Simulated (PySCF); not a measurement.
Ga(Cl)3(NH3) cation (Cl3GaH3N), SMILES N.[Cl][Ga]([Cl])[Cl] (of its parts, which are bonded in the computed structure), charge +1, multiplicity 2.

Geometry optimised at PBE0-D3(BJ)/def2-SVP. The spin state was assumed, not searched. The isomer is the one that the SMILES or the coordinates give; other isomers of the formula were not compared.

Calculation: C-PCM-ωB97X/def2-SVP (PySCF 2.14.0).

The values are the electrostatic part of the solvation free energy, E(continuum) − E(gas) at the gas-phase geometry, in a cavity of scaled van der Waals radii (PySCF's table); cavitation and dispersion terms are not included. A continuum can't describe solvent molecules that bind to the metal.

Problem. Estimate the values in water (ε = 78.36), acetonitrile (ε = 35.69), cyclohexanone (ε = 15.62). (The exact figures need the calculation; the answer reports its results.)

Solution. 
```tsv
solvent	ε	ΔG(elec) (kcal/mol)
water	78.36	-67.6
acetonitrile	35.69	-66.5
cyclohexanone	15.62	-63.9
```
